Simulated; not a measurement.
**Match the barriers**

Saddle point of CH$_{4}$BFO, closed shell (CH₄BFO ([CH3][O][BH][F]) → CH₃BO ([BH]1[CH2][O]1) + HF; bonds formed: B1–C4, F2–H5; bonds broken: B1–F2, C4–H5), PBE0-D4/def2-TZVP structure:

```
8
angstrom
B -0.3103 -0.7649 0.1893
F -0.2120 -0.8027 -1.5306
O -1.0876 0.2187 0.6866
C 0.2292 0.7447 0.3165
H 0.4112 -0.0837 -0.9823
H -0.0368 -1.8590 0.5455
H 0.1338 1.5734 -0.3866
H 0.8726 0.9735 1.1615
```

Program: an electronic-structure code. Basis: def2-TZVPP, with def2-QZVPP for the basis limit. Cores are frozen in the correlated methods. Extrapolation: Hartree–Fock as exp(−7.88 √X), correlation as X^−2.97. Four methods, as single points on the PBE0-D4 structures, gave these electronic barriers from the start structure: 78.90, 85.28, 90.56, 111.76 kcal/mol.

(1) The methods were, in alphabetical order, CCSD(T), HF, PBE-D4, PBE0-D4. Which gave which? (A judgement: the text doesn't fix the answer.)

T1 diagnostic: at most 0.015.

Results:

(1) The calculation gives: PBE-D4 78.90; PBE0-D4 85.28; CCSD(T) 90.56; HF 111.76 kcal/mol. For comparison, CCSD(T) at an estimated basis limit (MP2 extrapolated from triple and quadruple zeta, plus CCSD(T) − MP2 in triple zeta) gives 90.64 kcal/mol.

Labels in which every atom is bracketed show which atoms are joined, not bond orders.

For scale, one of the runs: CCSD(T)/def2-TZVPP, 180 basis functions, launched by `dft run in.yaml --threads 2 --pin off --events-out ev --progress --plain --max-ram 4352MiB`. Hardware: 2 CPU threads, shared host. Wall time 51 s; peak host memory 1.9 GiB.
